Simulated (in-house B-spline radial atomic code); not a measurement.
Spin-orbit splittings of orbital energies (j = l + 1/2 less j = l - 1/2) and ratios of mean radii (lower j over upper j) along the 64-electron series, configuration [Kr] 4d10 4f14 5s2 5p2. Computed with a radial B-spline atomic code at the basis-set limit: Dirac-Hartree-Fock, average of the configuration, finite nuclei.

For ions that NIST doesn't list, the configuration is carried over from the isoelectronic series.

```csv
ion,Z,splitting of 5p (eV),radius ratio of 5p,splitting of 4d (eV),radius ratio of 4d,splitting of 3d (eV),radius ratio of 3d
At21+,85,39.694,0.93445,28.832,0.97466,124.21,0.96745
Rn22+,86,43.323,0.93318,30.8,0.97424,131.28,0.96665
Fr23+,87,47.193,0.93185,32.871,0.97381,138.66,0.96584
Ra24+,88,51.318,0.93047,35.048,0.97336,146.35,0.96502
Ac25+,89,?,?,?,?,?,?
Th26+,90,60.382,0.92756,39.734,0.97245,162.71,0.96335
Pa27+,91,65.352,0.92603,42.251,0.97198,171.4,0.9625
U28+,92,70.629,0.92445,44.889,0.97149,180.45,0.96163
Np29+,93,?,?,?,?,?,?
Pu30+,94,82.189,0.92113,50.542,0.9705,199.65,0.95988
Am31+,95,88.504,0.91939,53.565,0.96999,209.82,0.95898
Cm32+,96,95.205,0.9176,56.725,0.96947,220.38,0.95808
Bk33+,97,102.31,0.91575,60.026,0.96893,231.35,0.95716
Cf34+,98,109.83,0.91385,63.471,0.96839,242.74,0.95623
Es35+,99,117.8,0.91189,67.067,0.96784,254.56,0.9553
Fm36+,100,?,?,?,?,?,?
Md37+,101,135.18,0.9078,74.723,0.96672,279.52,0.95339
No38+,102,144.64,0.90566,78.793,0.96614,292.7,0.95242
Lr39+,103,154.65,0.90347,83.031,0.96555,306.34,0.95144
Rf40+,104,165.25,0.9012,87.441,0.96496,320.48,0.95044
```

Q: Fill in the row of Ac25+.

A: splitting of 5p (eV): 55.71; radius ratio of 5p: 0.92904; splitting of 4d (eV): 37.334; radius ratio of 4d: 0.97291; splitting of 3d (eV): 154.36; radius ratio of 3d: 0.96419.

Q: Fill in the row of Np29+.

A: splitting of 5p (eV): 76.239; radius ratio of 5p: 0.92281; splitting of 4d (eV): 47.651; radius ratio of 4d: 0.971; splitting of 3d (eV): 189.86; radius ratio of 3d: 0.96076.

Q: Fill in the row of Fm36+.

A: splitting of 5p (eV): 126.24; radius ratio of 5p: 0.90988; splitting of 4d (eV): 70.816; radius ratio of 4d: 0.96729; splitting of 3d (eV): 266.82; radius ratio of 3d: 0.95435.

Q: With what power of Z does the column «splitting of 4d (eV)» change over this range?

A: A fit of the logarithm of its size against log Z from Z = 85 to 104 has slope 5.50. An unscreened hydrogenic electron would give 4 at low Z; screening and relativity both raise the apparent power.

Time and hardware: 20 timed runs behind this took 0.74 to 1.7 s of wall time each (median 1.1 s), on one thread (processor not recorded).
